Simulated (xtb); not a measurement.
Input for xtb:
```
$ xtb mol.xyz --gfn 2 --opt --json

# file mol.xyz
3

C      0.03603368    -0.20214315    -0.77428932
N     -0.15785822    -0.03006369     0.52183902
H      0.08613548    -0.02248828     1.34159984
```

Problem. What is the computed total energy at the end of the optimisation (GFN2-xTB (xtb))?

Solution. -5.4722 Eh

Problem. Estimate the dipole moment that GFN2-xTB returns for this input.

Solution. 2.72 D
